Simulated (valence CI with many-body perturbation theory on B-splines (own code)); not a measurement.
**Level structure of Ac⁸²⁺**

Computed by configuration interaction combined with many-body perturbation theory (CI+MBPT): five valence electrons over a frozen Dirac-Fock core [He], radial functions for each j: 11 s, 11 p, 10 d, 8 f, 5 g, 2 h, with the one-electron correlation potential Σ1 (screened to all orders), the two-electron term Σ2, the three-electron term Σ3, Breit, model QED; selected single and double excitations, second order for the rest, scaled by the run's own slope (own B-spline code, finite nucleus).

The last digits are not significant, and no measured levels were compared; by estimate large intervals hold to a few tenths of a per cent, small ones and those within an open d or f shell to about a per cent. Among the levels kept, up to 8600 cm⁻¹ of a level comes from second order outside the variational space, and about a tenth of that is noise between levels of different J, which matters for small intervals.

Levels 46 to 90 of 215, with energies above the lowest level, (2s^2 2p1/2^2 2p3/2) J=3/2. "Leading %" is the weight of the configuration and term that name the level; weights of strongly mixed levels are sums over their largest components and can fall short. In the jj column 3d3/2^4 stands for four electrons in 3d with j = 3/2. Lifetimes count E1, E2, E3, M1 and M2 decay at the calculated energies, and are blank where another channel may lead or the interval is too uncertain; long ones can be off by a factor of two.

```csv
No.,Configuration,Term,J,E (eV),Leading %,Lifetime,Second component,Leading jj
46,2s²2p²3d,⁴D,1/2,17323,78,1.48 fs,16 % 2s²2p²3d ²P,2s^2 2p1/2 2p3/2 3d3/2 (100 %)
47,2s²2p²3d,²G,7/2,17329,57,7.86 fs,25 % 2s²2p²3d ²F,2s^2 2p1/2 2p3/2 3d3/2 (100 %)
48,2s²2p²3d,²D,5/2,17347,38,231 as,31 % 2s²2p²3d ²F,2s^2 2p1/2 2p3/2 3d3/2 (99 %)
49,2s²2p²3d,²D,3/2,17353,47,227 as,19 % 2s²2p²3d ²P,2s^2 2p1/2 2p3/2 3d3/2 (100 %)
50,2s²2p²3d,²P,1/2,17367,40,217 as,30 % 2s²2p²3d ⁴P,2s^2 2p1/2 2p3/2 3d3/2 (100 %)
51,2s²2p²3d,⁴D,7/2,17540,45,22.0 fs,36 % 2s²2p²3d ⁴F,2s^2 2p1/2 2p3/2 3d5/2 (95 %)
52,2s²2p²3d,²G,9/2,17561,66,1.39 ps,34 % 2s²2p²3d ⁴F,2s^2 2p1/2 2p3/2 3d5/2 (100 %)
53,2s²2p²3d,²P,3/2,17564,43,430 as,23 % 2s²2p²3d ⁴P,2s^2 2p1/2 2p3/2 3d5/2 (98 %)
54,2s²2p²3d,²F,5/2,17567,44,342 as,18 % 2s²2p²3d ⁴P,2s^2 2p1/2 2p3/2 3d5/2 (100 %)
55,2s²2p²3d,²D,5/2,17583,53,220 as,30 % 2s²2p²3d ⁴P,2s^2 2p1/2 2p3/2 3d5/2 (96 %)
56,2s²2p²3d,²F,7/2,17591,65,210 as,16 % 2s²2p²3d ⁴F,2s^2 2p1/2 2p3/2 3d5/2 (92 %)
57,2s²2p²3d,²D,3/2,17603,54,307 as,24 % 2s²2p²3d ²P,2s^2 2p1/2 2p3/2 3d5/2 (92 %)
58,2s2p³3p,⁴D,7/2,17609,43,2.60 fs,21 % 2s2p³3p ⁶P,2s 2p1/2^2 2p3/2 3p3/2 (87 %)
59,2s²2p²3d,²P,1/2,17610,55,282 as,38 % 2s²2p²3d ²S,2s^2 2p1/2 2p3/2 3d5/2 (99 %)
60,2s2p³3p,²P,3/2,17621,30,1.17 fs,25 % 2s2p³3p ⁴P,2s 2p1/2^2 2p3/2 3p3/2 (90 %)
61,2s2p³3p,⁴P,5/2,17644,37,1.50 fs,21 % 2s2p³3p ²D,2s 2p1/2^2 2p3/2 3p3/2 (97 %)
62,2s2p³3p,²P,1/2,17649,41,1.03 fs,22 % 2s2p³3p ⁴P,2s 2p1/2^2 2p3/2 3p3/2 (100 %)
63,2s2p³3p,²D,5/2,17730,34,1.81 fs,21 % 2s2p³3p ⁴P,2s 2p1/2^2 2p3/2 3p3/2 (99 %)
64,2s2p³3d,⁴D°,5/2,17733,30,2.72 fs,16 % 2s2p³3d ⁶D°,2s 2p1/2^2 2p3/2 3d3/2 (100 %)
65,2s2p³3d,⁴D°,3/2,17741,30,1.34 fs,21 % 2s2p³3d ⁶D°,2s 2p1/2^2 2p3/2 3d3/2 (100 %)
66,2s2p³3d,²F°,7/2,17743,28,7.64 fs,22 % 2s2p³3d ⁴F°,2s 2p1/2^2 2p3/2 3d3/2 (99 %)
67,2s2p³3d,⁴P°,1/2,17749,47,2.86 fs,24 % 2s2p³3d ⁶D°,2s 2p1/2^2 2p3/2 3d3/2 (100 %)
68,2s2p³3p,²P,3/2,17753,38,2.07 fs,12 % 2s2p³3p ⁴D,2s 2p1/2^2 2p3/2 3p3/2 (99 %)
69,2s2p³3p,⁴P,1/2,17759,37,7.09 fs,27 % 2s2p³3p ²P,2s 2p1/2^2 2p3/2 3p3/2 (99 %)
70,2s2p³3d,²D°,3/2,17849,40,1.87 fs,22 % 2s2p³3d ⁴F°,2s 2p1/2^2 2p3/2 3d3/2 (98 %)
71,2s2p³3d,²F°,5/2,17853,38,3.60 fs,21 % 2s2p³3d ⁴G°,2s 2p1/2^2 2p3/2 3d3/2 (100 %)
72,2s2p³3d,⁴D°,1/2,17866,45,1.40 fs,32 % 2s2p³3d ²P°,2s 2p1/2^2 2p3/2 3d3/2 (100 %)
73,2s2p³3d,⁴F°,9/2,17959,52,1.49 ps,24 % 2s2p³3d ⁶D°,2s 2p1/2^2 2p3/2 3d5/2 (100 %)
74,2s2p³3d,⁴D°,5/2,17991,29,357 as,20 % 2s2p³3d ²D°,2s 2p1/2^2 2p3/2 3d5/2 (100 %)
75,2s2p³3d,⁴D°,7/2,17996,41,231 as,19 % 2s2p³3d ²F°,2s 2p1/2^2 2p3/2 3d5/2 (99 %)
76,2s2p³3d,²D°,3/2,18009,32,354 as,20 % 2s2p³3d ⁴D°,2s 2p1/2^2 2p3/2 3d5/2 (98 %)
77,2s2p³3d,²P°,1/2,18031,51,294 as,23 % 2s2p³3d ⁴D°,2s 2p1/2^2 2p3/2 3d5/2 (100 %)
78,2s2p³3d,²F°,7/2,18090,36,1.01 fs,21 % 2s2p³3d ⁴D°,2s 2p1/2^2 2p3/2 3d5/2 (100 %)
79,2s2p³3d,²D°,5/2,18109,41,216 as,11 % 2s2p³3d ⁴D°,2s 2p1/2^2 2p3/2 3d5/2 (100 %)
80,2s2p³3d,²P°,3/2,18113,33,315 as,16 % 2s2p³3d ²D°,2s 2p1/2^2 2p3/2 3d5/2 (100 %)
81,2s²2p²4s,⁴P,1/2,18173,45,2.58 fs,32 % 2s²2p²4s ²S,2s^2 2p1/2^2 4s (100 %)
82,2s²2p²4p,²P°,1/2,18231,47,4.09 fs,38 % 2s²2p²4p ⁴D°,2s^2 2p1/2^2 4p1/2 (100 %)
83,2s²2p²4p,²P°,3/2,18646,36,8.46 fs,19 % 2s²2p²4p ⁴D°,2s^2 2p1/2^2 4p3/2 (100 %)
84,2s²2p²4d,²D,3/2,18690,44,2.11 fs,32 % 2s²2p²4d ⁴F,2s^2 2p1/2^2 4d3/2 (100 %)
85,2s²2p²4d,²D,5/2,18796,37,699 as,18 % 2s²2p²4d ⁴D,2s^2 2p1/2^2 4d5/2 (100 %)
86,2s²2p²4f,²F°,5/2,18817,42,1.40 fs,29 % 2s²2p²4f ⁴G°,2s^2 2p1/2^2 4f5/2 (100 %)
87,2s²2p²4f,²F°,7/2,18864,38,1.44 fs,17 % 2s²2p²4f ²G°,2s^2 2p1/2^2 4f7/2 (100 %)
88,2s²2p²3s,⁴P,5/2,19490,65,4.05 fs,34 % 2s²2p²3s ²D,2s^2 2p3/2^2 3s (99 %)
89,2s²2p²3s,²P,3/2,19504,55,1.30 fs,34 % 2s²2p²3s ²D,2s^2 2p3/2^2 3s (99 %)
90,2s²2p²3s,²S,1/2,19579,67,2.20 fs,21 % 2s²2p²3s ⁴P,2s^2 2p3/2^2 3s (99 %)
```

The calculation behind this took 2.4 min (wall time) on one thread of Arm Neoverse V1. The host was shared with other jobs, which can slow a run.
